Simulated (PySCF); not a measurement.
Al2(mu-Br)2(Cl)4 (Al2Br2Cl4), SMILES [Cl][Al]([Cl])[Br].[Cl][Al]([Cl])[Br] (of the two monomers; the molecule is their bridged dimer), neutral, multiplicity 1. Atoms are numbered in the order given.

```xyz
8

Al     1.6613     0.0000    -0.0008
Al    -1.6613     0.0000    -0.0008
Br     0.0000     1.7729     0.0043
Cl     2.6815     0.0000     1.8197
Cl     2.6698     0.0000    -1.8279
Br     0.0000    -1.7729     0.0043
Cl    -2.6815     0.0000     1.8197
Cl    -2.6698     0.0000    -1.8279
```

Geometry optimised at PBE0-D3(BJ)/def2-SVP. The isomer is the one that the SMILES or the coordinates give; other isomers of the formula were not compared.

Calculation: ωB97X/def2-SVP run with PySCF.

ESP charges are fitted to the potential on shells at 1.4 to 2.0 van der Waals radii. Atomic charges (e):

| atom | Löwdin | meta-Löwdin | ESP fit | IAO |
|---|---|---|---|---|
| Al1 | -0.05 | … | 0.43 | 0.82 |
| Al2 | -0.05 | … | 0.43 | 0.82 |
| Br3 | 0.12 | … | -0.02 | -0.14 |
| Cl4 | -0.03 | … | -0.20 | -0.34 |
| Cl5 | -0.03 | … | -0.20 | -0.34 |
| Br6 | 0.12 | … | -0.02 | -0.14 |
| Cl7 | -0.03 | … | -0.20 | -0.34 |
| Cl8 | -0.03 | … | -0.20 | -0.34 |

Task: Some entries are withheld; supply them. (Estimate from the structure and the level; the computed values follow.)

Result: 
- Al1, meta-Löwdin: 0.72
- Al2, meta-Löwdin: 0.72
- Br3, meta-Löwdin: -0.14
- Cl4, meta-Löwdin: -0.29
- Cl5, meta-Löwdin: -0.29
- Br6, meta-Löwdin: -0.14
- Cl7, meta-Löwdin: -0.29
- Cl8, meta-Löwdin: -0.29
